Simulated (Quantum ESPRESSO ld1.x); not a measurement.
All-electron atom: Es I in [Rn] 5f10.5 7s2 7p0.5 (fractional occupations, a model configuration). Calculated with ld1.x of Quantum ESPRESSO 7.5: Dirac Kohn-Sham, PBE, spin-unpolarised, spherical densities, point nucleus; open shells fill j = l - 1/2 first.

Unscreened Slater integrals over Kohn-Sham orbitals (cm^-1). Large and small components are both included. Empty in this configuration: 7p3/2.

F0(7p3/2,7p3/2): 32173
F2(7p3/2,7p3/2): 16985
F0(7p3/2,7p1/2): 35210
G2(7p3/2,7p1/2): 17287
F0(7p3/2,7s1/2): 38476
G1(7p3/2,7s1/2): 17070
F0(7p3/2,5f7/2): 42444
F2(7p3/2,5f7/2): 4735.1
G2(7p3/2,5f7/2): 1143.9
G4(7p3/2,5f7/2): 997.76
F0(7p3/2,5f5/2): 42501
F2(7p3/2,5f5/2): 4524.1
G2(7p3/2,5f5/2): 1076.8
G4(7p3/2,5f5/2): 941.01
F0(7p1/2,7p1/2): 39597
F0(7p1/2,7s1/2): 44843
G1(7p1/2,7s1/2): 27408
F0(7p1/2,5f7/2): 51708
G4(7p1/2,5f7/2): 1575.9
F0(7p1/2,5f5/2): 51796
G2(7p1/2,5f5/2): 1671.0
F0(7s1/2,7s1/2): 53537
F0(7s1/2,5f7/2): 68309
G3(7s1/2,5f7/2): 3631.7
F0(7s1/2,5f5/2): 68500
G3(7s1/2,5f5/2): 3327.5
F0(5f7/2,5f7/2): 174170
F2(5f7/2,5f7/2): 85056
F4(5f7/2,5f7/2): 55161
F6(5f7/2,5f7/2): 40381
F0(5f7/2,5f5/2): 177190
F2(5f7/2,5f5/2): 86696
F4(5f7/2,5f5/2): 56286
G2(5f7/2,5f5/2): 86554
G4(5f7/2,5f5/2): 56212
G6(5f7/2,5f5/2): 41177
F0(5f5/2,5f5/2): 180350
F2(5f5/2,5f5/2): 88496
F4(5f5/2,5f5/2): 57538

The calculation behind this needed 1.4 s on one thread (processor not recorded).
